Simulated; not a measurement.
Results of a calculation; reference values are marked as such.
Task: The nobelium ion No2+, configuration [Rn] 5f14. Level of theory: Dirac Kohn-Sham, PBE, spin-unpolarised, spherical densities, point nucleus (a radial shooting solver on a logarithmic mesh with Libxc functionals). Some entries of the table are withheld. Estimate them.

| orbital | occ. | eigenvalue (eV) | <1/r> (bohr^-1) | <r> (bohr) |
|---|---|---|---|---|
| 1s1/2 | 2 | -150014.3 | 151.4 | 0.01157 |
| 2s1/2 | 2 | -29191.06 | 39.23 | 0.04770 |
| 2p1/2 | 2 | -28214.95 | 38.99 | 0.03802 |
| 2p3/2 | 4 | -21715.05 | 25.71 | 0.04974 |
| 3s1/2 | 2 | -7607.463 | 14.02 | 0.1251 |
| 3p1/2 | 2 | -7168.549 | 13.87 | 0.1168 |
| 3p3/2 | 4 | -5630.449 | 10.34 | 0.1377 |
| 3d3/2 | 4 | -4974.459 | 10.24 | 0.1180 |
| 3d5/2 | 6 | -4684.499 | 9.621 | 0.1240 |
| 4s1/2 | 2 | -2056.883 | (1) | 0.2695 |
| 4p1/2 | 2 | -1854.233 | 5.870 | 0.2665 |
| 4p3/2 | 4 | -1432.975 | 4.662 | 0.3060 |
| 4d3/2 | 4 | -1123.447 | 4.491 | 0.2991 |
| 4d5/2 | 6 | -1049.773 | 4.271 | 0.3103 |
| 4f5/2 | 6 | -641.8844 | 4.038 | 0.2921 |
| 4f7/2 | 8 | -621.1779 | 3.956 | 0.2974 |
| 5s1/2 | 2 | -486.0464 | 2.728 | 0.5454 |
| 5p1/2 | 2 | -401.8670 | (2) | 0.5611 |
| 5p3/2 | 4 | -291.0061 | (3) | 0.6440 |
| 5d3/2 | 4 | (4) | 1.923 | 0.7010 |
| 5d5/2 | 6 | (5) | 1.832 | 0.7291 |
| 6s1/2 | 2 | (6) | 1.123 | 1.207 |
| 6p1/2 | 2 | -53.7705 | 0.9931 | 1.345 |
| 6p3/2 | 4 | -37.1361 | 0.7880 | 1.634 |
| 5f5/2 | 6 | -21.9965 | 1.305 | 1.031 |
| 5f7/2 | 8 | -19.6561 | 1.259 | 1.072 |

Result: 
(1) 4s1/2 <1/r> (bohr^-1): 5.998
(2) 5p1/2 <1/r> (bohr^-1): 2.609
(3) 5p3/2 <1/r> (bohr^-1): 2.142
(4) 5d3/2 eigenvalue (eV): -170.5087
(5) 5d5/2 eigenvalue (eV): -154.3004
(6) 6s1/2 eigenvalue (eV): -78.7653

Cost: the run behind this took 0.38 s (wall time) on one thread (processor not recorded).
